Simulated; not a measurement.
Harmonic frequencies (cm⁻¹) at PBE0-D4/def2-TZVP from the program: 85, 161, 217, 311, 579, 640, 722, 748, 856, 902, 960, 986, 998, 1054, 1257, 1270, 1409, 1437, 1495, 1500, 2221, 2227, 3036, 3048, 3079, 3117, 3125.

Each molecule was computed in one conformer, which needn't be the lowest.

Task: Which molecule is it?
A. `FCC[SiH3]`
B. `C[SiH2]CF`
C. `CO[SiH](F)N=C=O`
D. `CC[SiH2]F`

Result: D.

Wall times of runs on species here: PBE0-D4/def2-TZVP vibrational analysis (4 runs), 68 s to 3.3 min each. They ran on 2 threads of AMD EPYC 7R13 or Arm Neoverse V1, plus one NVIDIA H100 GPU for 2 of the runs. Shared hosts and GPUs; development build.
